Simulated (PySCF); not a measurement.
C₄H₉O, charge -1, singlet, geometry from GFN2-xTB (a state made from the parent by changing its charge) (in this run its highest filled SCF level lies above zero, so its values depend strongly on the basis, on diffuse functions most of all); PBE0/STO-3G run with PySCF.

The PySCF input:
```python
from pyscf import gto, scf, dft

mol = gto.Mole()
mol.atom = '''
    C     2.33218817   -0.10222359    0.03000748
    C     0.87062852   -0.44032554   -0.24899476
    C    -0.05886644    0.75832966   -0.16242521
    C    -1.56358854    0.26471305   -0.20818783
    O    -1.90438471   -0.58148735    0.71162499
    H     2.70037420    0.63165098   -0.68866824
    H     2.44083799    0.31913348    1.02852469
    H     2.96216035   -0.99101934   -0.03713198
    H     0.50103109   -1.16833627    0.47697331
    H     0.78425157   -0.89041186   -1.24304644
    H     0.09895030    1.27125430    0.79092606
    H     0.13427711    1.46910309   -0.97667791
    H    -2.17394781    1.24927592   -0.21341446
    H    -1.69502733   -0.12171284   -1.29288294
'''
mol.basis = 'sto-3g'
mol.charge = -1
mol.verbose = 4
mol.build()

mf = dft.RKS(mol)
mf.xc = 'pbe0'
mf.init_guess = 'mod_huckel'
mf.kernel()
```

Output, abridged:

```
PySCF version 2.14.0

[INPUT] verbose = 4
[INPUT] num. atoms = 14
[INPUT] num. electrons = 42
[INPUT] charge = -1
[INPUT] spin (= nelec alpha-beta = 2S) = 0
[INPUT] symmetry False subgroup None
[INPUT] Mole.unit = angstrom
[INPUT] Symbol           X                Y                Z      unit          X                Y                Z       unit  Magmom
[INPUT]  1 C      2.332188170000  -0.102223590000   0.030007480000 AA    4.407196912251  -0.193174588570   0.056705918888 Bohr   0.0
[INPUT]  2 C      0.870628520000  -0.440325540000  -0.248994760000 AA    1.645249459035  -0.832094676251  -0.470531902852 Bohr   0.0
[INPUT]  3 C     -0.058866440000   0.758329660000  -0.162425210000 AA   -0.111241449528   1.433035369535  -0.306939162625 Bohr   0.0
[INPUT]  4 C     -1.563588540000   0.264713050000  -0.208187830000 AA   -2.954754112109   0.500235166098  -0.393417981168 Bohr   0.0
[INPUT]  5 O     -1.904384710000  -0.581487350000   0.711624990000 AA   -3.598765537709  -1.098851836399   1.344776334496 Bohr   0.0
[INPUT]  6 H      2.700374200000   0.631650980000  -0.688668240000 AA    5.102967671841   1.193647358513  -1.301394364286 Bohr   0.0
[INPUT]  7 H      2.440837990000   0.319133480000   1.028524690000 AA    4.612515315534   0.603074874379   1.943629976453 Bohr   0.0
[INPUT]  8 H      2.962160350000  -0.991019340000  -0.037131980000 AA    5.597671798546  -1.872755136747  -0.070169272663 Bohr   0.0
[INPUT]  9 H      0.501031090000  -1.168336270000   0.476973310000 AA    0.946811539992  -2.207835571696   0.901348924627 Bohr   0.0
[INPUT] 10 H      0.784251570000  -0.890411860000  -1.243046440000 AA    1.482020680060  -1.682634553465  -2.349017331716 Bohr   0.0
[INPUT] 11 H      0.098950300000   1.271254300000   0.790926060000 AA    0.186988966944   2.402322461676   1.494633638181 Bohr   0.0
[INPUT] 12 H      0.134277110000   1.469103090000  -0.976677910000 AA    0.253746962698   2.776202488852  -1.845653761813 Bohr   0.0
[INPUT] 13 H     -2.173947810000   1.249275920000  -0.213414460000 AA   -4.108165969998   2.360789342814  -0.403294880422 Bohr   0.0
[INPUT] 14 H     -1.695027330000  -0.121712840000  -1.292882940000 AA   -3.203137427353  -0.230003933443  -2.443194667722 Bohr   0.0

nuclear repulsion = 179.180697663049
number of shells = 24
number of NR pGTOs = 102
number of NR cGTOs = 34
basis = sto-3g
ecp = {}

******** <class 'pyscf.dft.rks.RKS'> ********
method = RKS
initial guess = mod_huckel
damping factor = 0
level_shift factor = 0
DIIS = <class 'pyscf.scf.diis.CDIIS'>
diis_start_cycle = 1
diis_space = 8
diis_damp = 0
SCF conv_tol = 1e-09
SCF conv_tol_grad = None
SCF max_cycles = 50
direct_scf = True
direct_scf_tol = 1e-13
XC library pyscf.dft.libxc version 7.1.2
    S. Lehtola, C. Steigemann, M. J. T. Oliveira, and M. A. L. Marques,  SoftwareX 7, 1–5 (2018)
XC functionals = pbe0
    C. Adamo and V. Barone,  J. Chem. Phys. 110, 6158 (1999)
    M. Ernzerhof and G. E. Scuseria,  J. Chem. Phys. 110, 5029 (1999)
radial grids:
    Treutler-Ahlrichs [JCP 102, 346 (1995); DOI:10.1063/1.469408] (M4) radial grids

becke partition: Becke, JCP 88, 2547 (1988); DOI:10.1063/1.454033
pruning grids: <function nwchem_prune>
grids dens level: 3
symmetrized grids: False
atomic radii adjust function: <function treutler_atomic_radii_adjust>
small_rho_cutoff = 0
Set gradient conv threshold to 3.16228e-05
Initial guess from on-the-fly Huckel, doi:10.1021/acs.jctc.8b01089,
employing the updated GWH rule from doi:10.1021/ja00480a005.
Spherically averaged atomic HF for {'C', 'H', 'O'}

******** <class 'pyscf.scf.atom_hf.AtomSphAverageRHF'> ********
method = AtomSphAverageRHF
initial guess = minao
damping factor = 0
level_shift factor = 0
DIIS = <class 'pyscf.scf.diis.CDIIS'>
diis_start_cycle = 1
diis_space = 8
diis_damp = 0
SCF conv_tol = 1e-09
SCF conv_tol_grad = None
SCF max_cycles = 50
direct_scf = True
direct_scf_tol = 1e-13
atom = C
Set gradient conv threshold to 3.16228e-05
Initial guess from minao.
init E= -36.7517431777338
cycle= 1 E= -36.7619269638614  delta_E= -0.0102  |g|=    0  |ddm|= 0.0245
cycle= 2 E= -36.7619269638615  delta_E= -2.13e-14  |g|=    0  |ddm|= 1.91e-15
Extra cycle  E= -36.7619269638615  delta_E=    0  |g|=    0  |ddm|=    0
Atomic HF for atom  C  converged. SCF energy = -36.7619269638615

******** <class 'pyscf.scf.atom_hf.AtomSphAverageRHF'> ********
method = AtomSphAverageRHF
initial guess = minao
damping factor = 0
level_shift factor = 0
DIIS = <class 'pyscf.scf.diis.CDIIS'>
diis_start_cycle = 1
diis_space = 8
diis_damp = 0
SCF conv_tol = 1e-09
SCF conv_tol_grad = None
SCF max_cycles = 50
direct_scf = True
direct_scf_tol = 1e-13
atom = O
Set gradient conv threshold to 3.16228e-05
Initial guess from minao.
init E= -73.1764948007123
cycle= 1 E= -73.2331923193787  delta_E= -0.0567  |g|=    0  |ddm|= 0.0752
cycle= 2 E= -73.2331923193787  delta_E=    0  |g|=    0  |ddm|= 9.02e-16
Extra cycle  E= -73.2331923193787  delta_E=    0  |g|=    0  |ddm|=    0
Atomic HF for atom  O  converged. SCF energy = -73.2331923193787

******** 1 electron system ********
Atomic HF for atom  H  converged. SCF energy = -0.466581849557275

  HOMO = 0.0512440696746141  LUMO = 0.0769082730192698  gap/eV = 0.69836
tot grids = 158832
init E= -217.173791157
  HOMO = 0.0379502167360736  LUMO = 0.24028061046294  gap/eV = 5.50569
cycle= 1 E= -228.493797390232  delta_E= -11.3  |g|= 1.69  |ddm|= 14.6
  HOMO = 0.558388349010385  LUMO = 0.653116098331175  gap/eV = 2.57767
cycle= 2 E= -224.807862849507  delta_E= 3.69  |g|= 3.42  |ddm|= 7.92
  HOMO = 0.251467854938371  LUMO = 0.658271563998466  gap/eV = 11.06969
cycle= 3 E= -229.508262601377  delta_E= -4.7  |g|= 0.708  |ddm|= 6.87
  HOMO = 0.300281436948812  LUMO = 0.557457373557903  gap/eV = 6.99811
cycle= 4 E= -229.665805290409  delta_E= -0.158  |g|= 0.123  |ddm|= 1.09
  HOMO = 0.28285826487921  LUMO = 0.579127613500862  gap/eV = 8.06190
cycle= 5 E= -229.670641364613  delta_E= -0.00484  |g|= 0.029  |ddm|= 0.18
  HOMO = 0.286010456294332  LUMO = 0.578903489956215  gap/eV = 7.97003
cycle= 6 E= -229.670877401702  delta_E= -0.000236  |g|= 0.0102  |ddm|= 0.0427
  HOMO = 0.287451395573897  LUMO = 0.578756842071788  gap/eV = 7.92682
cycle= 7 E= -229.670909533876  delta_E= -3.21e-05  |g|= 0.000938  |ddm|= 0.0141
  HOMO = 0.287567539607687  LUMO = 0.578778270607627  gap/eV = 7.92425
cycle= 8 E= -229.670909850854  delta_E= -3.17e-07  |g|= 0.00029  |ddm|= 0.00236
  HOMO = 0.287478092428947  LUMO = 0.578784131581413  gap/eV = 7.92684
cycle= 9 E= -229.670909880925  delta_E= -3.01e-08  |g|= 6.51e-05  |ddm|= 0.000486
  HOMO = 0.287474564591169  LUMO = 0.578781174503195  gap/eV = 7.92686
cycle= 10 E= -229.670909882071  delta_E= -1.15e-09  |g|= 1.14e-05  |ddm|= 7.69e-05
  HOMO = 0.287472463943682  LUMO = 0.578781208085655  gap/eV = 7.92691
cycle= 11 E= -229.670909882114  delta_E= -4.33e-11  |g|= 1.64e-06  |ddm|= 1.81e-05
  HOMO = 0.287471835479988  LUMO = 0.578781463525393  gap/eV = 7.92694
Extra cycle  E= -229.670909882113  delta_E= 4.55e-13  |g|= 1.62e-06  |ddm|= 4.93e-06
converged SCF energy = -229.670909882113
```
